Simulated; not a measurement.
Consider the cleavage of the B–Si bond: `C[SiH](N)BCl` + `[CH3][Al]([CH3])[OH]` → `[CH3][Al]([CH3])[O]BCl` + `C[SiH2]N`.

Calculated with an electronic-structure code (gas phase, PBE0-D4/def2-TZVP geometries, no zero-point term in ΔE). CBS: MP2 limit from def2 TZ/QZ plus the TZ coupled-cluster correction, frozen cores. Functionals use def2-TZVPP. Each species was taken in one conformer, which may not be the lowest. Close contacts that the SMILES don't draw, and that count in the energies: Cl···Al 2.55 Å in `[CH3][Al]([CH3])[O]BCl`.

CCSD(T)/CBS gives -186.0 kJ/mol.

Problem. Another level gave -191.1 kJ/mol. Which?
A. r2SCAN-D4/def2-TZVPP
B. B2PLYP/def2-TZVPP
C. PBE0-D4/def2-TZVPP
D. PBE/def2-TZVPP

Solution. A. r2SCAN-D4 -191.1, PBE0-D4 -182.7, PBE -176.7, B2PLYP -186.8 kJ/mol.

Largest T1 diagnostic among the species: 0.012.

From PBE to PBE0 (25 % exact exchange), in def2-TZVPP and without D4, ΔE moves by −4.5 kJ/mol.

CCSD(T)/CBS has its own doubt, a few kJ/mol and more with outer-core shells, so smaller differences from it don't rank the levels.

Wall-clock times of runs on species here: PBE0-D4/def2-TZVP vibrational analysis (3 runs), 96 s to 4.7 min each. They ran on 2 to 4 threads of Intel Xeon Platinum 8581C (where recorded). Some shared hosts; development build.
